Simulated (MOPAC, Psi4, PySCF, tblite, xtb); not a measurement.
Dimer BCl3 ··· F2 (SMILES ClB(Cl)Cl and FF) at R = 5.10 Å between the centres of mass, closest contact 3.49 Å (a higher rigid-body minimum at GFN2-xTB). Geometry in Å and degrees:

```
Cl
B 1 1.7452
Cl 2 1.7452 1 120.00
Cl 2 1.7452 3 120.00 1 179.95
F 1 3.4905 2 150.58 3 -178.25
F 5 1.3965 1 79.11 2 -145.47
```

GFN2-xTB (tblite); SAPT0/jun-cc-pVDZ, frozen core (Psi4); B3LYP/def2-TZVP, counterpoise-corrected (Psi4); B3LYP-D3(BJ)/def2-TZVP, counterpoise-corrected (Psi4); PBE/def2-TZVP, counterpoise-corrected (Psi4); PBE-D3(BJ)/def2-TZVP, counterpoise-corrected (Psi4); HF/aug-cc-pVDZ, counterpoise-corrected (Psi4); MP2/aug-cc-pVDZ = DF-MP2/aug-cc-pVDZ, frozen core, counterpoise-corrected run with Psi4; SCS-MP2/aug-cc-pVDZ = DF-SCS-MP2/aug-cc-pVDZ, frozen core, counterpoise-corrected (Psi4); AM1, restricted, heats of formation (MOPAC); PM7, restricted, heats of formation (MOPAC); GFN1-xTB (xtb); RKS-B3LYP/6-31G* = PySCF 2.14.0 with restricted B3LYP/6-31G*, spherical d, no counterpoise correction; RKS-BP86/6-31G* = restricted BP86/6-31G*, spherical d, no counterpoise correction (PySCF); RKS-B3LYP/3-21G = restricted B3LYP/3-21G, no counterpoise correction in PySCF; RHF/3-21G = restricted Hartree-Fock/3-21G, no counterpoise correction (PySCF).

Q: What interaction energy does each level give?

A: 
```
method                  E_int / kJ/mol
----------------------  --------------
PM7                              -6.41
RKS-B3LYP/3-21G                  -4.56
RKS-B3LYP/6-31G*                 -3.19
RHF/3-21G                        -2.02
PBE-D3(BJ)/def2-TZVP             -1.83
GFN2-xTB                         -1.71
RKS-BP86/6-31G*                  -1.36
MP2/aug-cc-pVDZ                  -1.27
B3LYP-D3(BJ)/def2-TZVP           -1.08
GFN1-xTB                         -0.81
SCS-MP2/aug-cc-pVDZ              -0.67
PBE/def2-TZVP                    -0.53
SAPT0/jun-cc-pVDZ                -0.02
B3LYP/def2-TZVP                   0.97
AM1                               1.02
HF/aug-cc-pVDZ                    1.15
```
